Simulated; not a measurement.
The numbers below are computed, except where a source is named.
Correlation energies from several functionals, in hartree. Species: At2+ [Hg] 6p3; Be3+ 1s1; Pb3+ [Xe] 4f14 5d10 6s1; Lr2+ [Rn] 5f14 7s1; Ti15+ [He] 2s2 2p3. Level of theory: non-relativistic Kohn-Sham, r2SCAN, spin-polarised, spherical densities, point nucleus; meta-GGA in the generalised Kohn-Sham scheme (a radial shooting solver on a logarithmic mesh with Libxc functionals). Every spin shell is full or empty, so the densities are truly spherical. Functionals are evaluated on that one density, not self-consistently.

functional,At2+,Be3+,Pb3+,Lr2+,Ti15+
PW92,-8.7633,-0.037748,-8.4097,-11.007,-0.67572
VWN5,-8.7991,-0.037680,-8.4441,-11.050,-0.67886
PZ,-8.7698,-0.037908,-8.4164,-11.020,-0.66353
Wigner,-4.4380,0,-4.2854,-5.4789,-0.29469
Chachiyo,-8.6689,-0.037349,-8.3200,-10.898,-0.65556
PBEsol,-5.7788,-0.0087007,-5.5359,-7.3782,-0.27051
LYP,-4.5291,0,-4.3569,-5.6495,-0.26784
P86,-5.8049,0.0047164,-5.5561,-7.4188,-0.31465
PW91,-5.5439,-0.0080825,-5.3140,-7.0944,-0.26681
OP (B88),-4.4401,0,-4.2827,-5.5724,-0.27432
TPSS,-5.1622,0,-4.9488,-6.6281,-0.22557
revTPSS,-5.2040,0,-4.9867,-6.6730,-0.23066
SCAN,-5.1891,0,-4.9648,-6.6959,-0.22656
r2SCAN,-5.2075,0,-4.9787,-6.6983,-0.22873

Time and hardware: 5 timed runs behind this needed 0.08 to 0.53 s of wall time each (median 0.42 s), on one thread (processor not recorded).
